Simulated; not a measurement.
Species: Pm3+. Configuration: [Xe] 4f4. All-electron calculation, scalar-relativistic Kohn-Sham, SCAN, spin-polarised, spherical densities, finite nucleus; open shells are filled with parallel spins first (spin-orbit coupling, left out, can overturn this in heavy ions); meta-GGA in the generalised Kohn-Sham scheme; Fermi nuclear charge, rms radius 4.962 fm. Program: a radial shooting solver on a logarithmic mesh with Libxc functionals.

Normalised radial functions P(r) = r R(r), r in bohr:

```
   r/bohr * 4d down, o 5s down (the largest magnitude, 1.33, reaches the edge; | marks zero, & curves that meet)
 0.001655                             *o
 0.002189                             *o
 0.002874                             * o
 0.003802                             * o
 0.005031                             * o
 0.006604                             *  o
 0.008737                             *  o
  0.01156                             *  o
   0.0153                             *  o
  0.02008                             * o
  0.02657                             o*
  0.03515                           o | *
  0.04651                         o   |  *
  0.06104                        o    |     *
  0.08077                         o   |        *
   0.1069                            o|            *
   0.1414                             |   o          *
   0.1856                             |      o      *
   0.2456                             |    o *
   0.3249                       *  o  |
   0.4265         *         o         |
   0.5643  *                  o       |
   0.7467     *                       |  o
   0.9879             *               |               o
    1.297                      *      |                   o
    1.716                           * |               o
     2.27                             *       o
    3.004                             *  o
    3.943                             &
    5.217                             &
```

4d down: eigenvalue -153.06 eV, 1 radial node at r = 0.286 bohr, <r> = 0.686 bohr, 90 % of the charge inside 1.03 bohr. 5s down: eigenvalue -69.317 eV, 4 radial nodes at r = 0.0284, 0.112, 0.294, 0.701 bohr, <r> = 1.42 bohr, 90 % of the charge inside 2.04 bohr.

Timing: the calculation behind this took 0.37 s on one thread (processor not recorded).
